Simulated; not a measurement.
Sm, configuration [Xe] 4f6 6s2. Method: Dirac Kohn-Sham, PBE, spin-unpolarised, spherical densities, point nucleus; open shells are shared between the two j in proportion to 2j + 1; speed of light set to 171.295 atomic units (1.25 times the physical value, a model run); computed with a radial shooting solver on a logarithmic mesh with Libxc functionals.

Unscreened Slater integrals over Kohn-Sham orbitals (cm^-1). Large and small components are both included.

\begin{tabular}{lr}
integral & value \\ \hline
F0(4f7/2,4f7/2) & 210130 \\
F2(4f7/2,4f7/2) & 96207 \\
F4(4f7/2,4f7/2) & 59693 \\
F6(4f7/2,4f7/2) & 42762 \\
F0(4f7/2,6s1/2) & 58416 \\
G3(4f7/2,6s1/2) & 2097.3 \\
F0(4f7/2,4f5/2) & 211240 \\
F2(4f7/2,4f5/2) & 96793 \\
F4(4f7/2,4f5/2) & 60070 \\
G2(4f7/2,4f5/2) & 96679 \\
G4(4f7/2,4f5/2) & 60003 \\
G6(4f7/2,4f5/2) & 42989 \\
F0(4f7/2,5p3/2) & 137990 \\
F2(4f7/2,5p3/2) & 48703 \\
G2(4f7/2,5p3/2) & 27752 \\
G4(4f7/2,5p3/2) & 20817 \\
F0(6s1/2,6s1/2) & 44827 \\
F0(6s1/2,4f5/2) & 58454 \\
G3(6s1/2,4f5/2) & 2045.1 \\
F0(6s1/2,5p3/2) & 56367 \\
G1(6s1/2,5p3/2) & 3775.3 \\
F0(4f5/2,4f5/2) & 212360 \\
F2(4f5/2,4f5/2) & 97390 \\
F4(4f5/2,4f5/2) & 60456 \\
F0(4f5/2,5p3/2) & 138350 \\
F2(4f5/2,5p3/2) & 48541 \\
G2(4f5/2,5p3/2) & 27404 \\
G4(4f5/2,5p3/2) & 20602 \\
F0(5p3/2,5p3/2) & 116690 \\
F2(5p3/2,5p3/2) & 62636 \\
\end{tabular}

Timing: the calculation behind this needed 0.15 s (wall time) on one thread (processor not recorded).
